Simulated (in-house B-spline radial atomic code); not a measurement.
RPA and G0W0 for neutral bohrium, [Rn] 5f14 6d5 7s2, highest spin, as one setting changes: the radius of a hard wall (bohr). Start: Hartree-Fock. A dash marks a level of low quasi-particle weight. Computed with a B-spline radial code for spherical atoms: all electrons, scalar-relativistic (spin-free one-electron X2C), finite nucleus, each spin shell either full or empty, empty states to l = 9 with an (l + 1/2)⁻⁴ tail; G0W0 by contour deformation at full frequency.

Without the two-electron picture change, the correlation of inner shells comes somewhat too large for so heavy an element.

| radius of a hard wall (bohr) | mean-field level (eV) | G0W0 level (eV) | RPA correlation (Eh) |
| --- | --- | --- | --- |
| 3 | 22.518 | 7s down 19.461 | -9.8535 |
| 3.5 | 8.265 | 7s down 5.607 | -9.8169 |
| 4 | 1.388 | 7s down -1.035 | -9.7976 |
| 5 | -4.235 | 7s down -6.334 | -9.7758 |
| 6 | ? | ? | ? |
| 8 | ? | ? | ? |
| 12 | -6.954 | 7s down -8.519 | -9.7472 |

(1) What belongs in the row for 6?

(2) What belongs in the row for 8?

Answers

(1) mean-field level (eV): -6.048; G0W0 level (eV): 7s down -7.929; RPA correlation (Eh): -9.7634.

(2) mean-field level (eV): -6.863; G0W0 level (eV): 7s down -8.521; RPA correlation (Eh): -9.7523.

Cost: 7 timed runs behind this took 19 to 26 s of wall time each (median 20 s), on one thread of Arm Neoverse N1. The hosts were shared with other jobs, which can slow a run.
